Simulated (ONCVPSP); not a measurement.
# Building the ONCV potential for xenon (PBE, scalar-relativistic).

The input file (ONCVPSP 4.0.1):

```
# ATOM AND REFERENCE CONFIGURATION
# atsym  z   nc   nv     iexc    psfile
  Xe 54.00    9    2        4      upf
#
#   n    l    f
    1    0    2.00
    2    0    2.00
    2    1    6.00
    3    0    2.00
    3    1    6.00
    3    2   10.00
    4    0    2.00
    4    1    6.00
    4    2   10.00
    5    0    2.00
    5    1    6.00
#
# PSEUDOPOTENTIAL AND OPTIMIZATION
# lmax
    2
#
#   l,   rc,      ep,       ncon, nbas, qcut
    0    1.50    0.00    3    8    5.10
    1    1.90    0.00    4    8    5.20
    2    2.05    0.15    5    9    4.90
#
# LOCAL POTENTIAL
# lloc, lpopt,  rc(5),   dvloc0
    4    5    1.00    4.00
#
# VANDERBILT-KLEINMAN-BYLANDER PROJECTORs
# l, nproj, debl
    0    1    0.90
    1    1    3.70
    2    2    2.10
#
# MODEL CORE CHARGE
# icmod, fcfact, rcfact
    1    0.55    0.00
#
# LOG DERIVATIVE ANALYSIS
# epsh1, epsh2, depsh
   -2.00    5.00    0.02
#
# OUTPUT GRID
# rlmax, drl
    6.00    0.01
#
# TEST CONFIGURATIONS
# ncnf
    4
# nvcnf
#   n    l    f
    2
    5    0    2.00
    5    1    5.00
#
    2
    5    0    2.00
    5    1    4.00
#
    2
    5    0    2.00
    5    1    3.00
#
    2
    5    0    2.00
    5    1    2.00
#
```

Command:

```bash
oncvpsp.x < Xe.dat > Xe.out
```

The program printed (shortened: citation, most of the input echo, consistency checks and plot data are left out):

```
ONCVPSP  (Optimized Norm-Conservinng Vanderbilt PSeudopotential)
scalar-relativistic version 4.0.1

#   n    l    f        energy (Ha)
    1    0    2.00    -1.2632003E+03
    2    0    2.00    -1.9659159E+02
    2    1    6.00    -1.7639350E+02
    3    0    2.00    -4.0210942E+01
    3    1    6.00    -3.3688532E+01
    3    2   10.00    -2.4019482E+01
    4    0    2.00    -7.2564340E+00
    4    1    6.00    -5.1914955E+00
    4    2   10.00    -2.1823031E+00
    5    0    2.00    -7.2550879E-01
    5    1    6.00    -3.0261263E-01

Reference configufation results
  iterations    21
  all-electron total energy (Ha)   -7.44730119D+03

Begin loop to  construct optimized pseudo wave functions
and semi-local pseudopoentials for all angular momenta

Calculating optimized projector #   1

 for l=   0

    Fraction of norm inside rc  0.292658
    Optimizing pswf for qcut=   5.09 a_B^-1,  ecut=  12.94 Ha
    Residual kinetic energy error=  8.75D-05 Ha
 ERROR pspot:  first pseudo wave function has node,          program will stop
 ERROR pspot: try changing psp parameters for this l
```

The run stopped because the optimised pseudo-wave of the first projector has a node, so the radial equation cannot be inverted for a potential.

The run took about 0.29 s on one core of a shared server CPU.
